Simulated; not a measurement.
**A basis-limit estimate, worked out**

An elementary step of C3H11FSi, singlet (C₃H₁₀Si (C[SiH](C)C) + HF → C₃H₉FSi (C[Si](C)(C)F) + H₂; bonds formed: Si1–F7, H2–H6; bonds broken: Si1–H2, H6–F7). “Start” is the structure reached by relaxing down from the saddle towards the reactants; PBE0-D4/def2-TZVP structures. The saddle:

```
atom    x (Å)    y (Å)    z (Å)
 Si1   0.1444   0.1571   0.0226
  H2   1.8442   0.3519   0.3449
  C3   0.5592  -1.6802   0.1522
  C4  -0.4185   0.4156  -1.7311
  C5  -1.0156   0.5056   1.4338
  H6   1.5784   1.2492   0.2660
  F7   0.7109   2.0931   0.0716
  H8   1.2889  -1.9879  -0.6017
  H9   0.9599  -1.9397   1.1358
 H10  -0.3510  -2.2699  -0.0040
 H11  -0.9589   1.3560  -1.8412
 H12   0.4457   0.4489  -2.4003
 H13  -1.0523  -0.4152  -2.0521
 H14  -0.4551   0.5798   2.3696
 H15  -1.7339  -0.3109   1.5441
 H16  -1.5464   1.4467   1.2900
```

Program: an electronic-structure code. Basis: def2-TZVPP and def2-QZVPP. Cores are frozen in the correlated methods.

Energies in eV:

| quantity | saddle | start |
| --- | --- | --- |
| Hartree–Fock, triple zeta (X = 3) | -13835.24626 | -13837.34561 |
| Hartree–Fock, quadruple zeta (X = 4) | -13835.78351 | -13837.87596 |
| MP2 correlation, X = 3 | -26.35894 | -25.73707 |
| MP2 correlation, X = 4 | -28.25860 | -27.61717 |
| CCSD(T) correlation, X = 3 | -28.82455 | -28.26477 |

Q: Work out the barrier at the basis limit: extrapolate Hartree–Fock as E(X) = E∞ + A exp(−7.88 √X) and the MP2 correlation as E(X) = E∞ + B X^−2.97 (the exponents that Neese and Valeev fitted for def2-TZVPP and QZVPP), then add CCSD(T) − MP2 in triple zeta.

A: Each step is linear, so take the differences first (saddle − start): Hartree–Fock 2.09935 (X = 3) and 2.09245 (X = 4); MP2 correlation -0.62187 and -0.64143; CCSD(T) correlation -0.55978.
Two points give E∞ = E(4) + w [E(4) − E(3)], with w = 1/(exp(7.88 (2 − √3)) − 1) = 0.1377 for Hartree–Fock and w = 1/((4/3)^2.97 − 1) = 0.7407 for the correlation.
Hartree–Fock: 2.09245 + 0.1377 × (-0.00690) = 2.0915 eV.
MP2 correlation: -0.64143 + 0.7407 × (-0.01956) = -0.6559 eV.
CCSD(T) − MP2: -0.55978 − (-0.62187) = 0.0621 eV.
Sum: 2.0915 + (-0.6559) + 0.0621 = 1.4977 eV, or 34.54 kcal/mol. Plain CCSD(T) in triple zeta gives 1.5396 eV, so the larger basis shifts the result by -0.0419 eV.

The T1 diagnostic stays at or below 0.012.

For scale, one of the runs: CCSD(T)/def2-TZVPP, 320 basis functions, launched by `dft run in.yaml --threads 8 --pin off --events-out ev --progress --plain --max-ram 19148MiB`. Hardware: 8 CPU threads of an Arm Neoverse V1, shared host. Wall time 5.1 min; peak host memory 13 GiB.
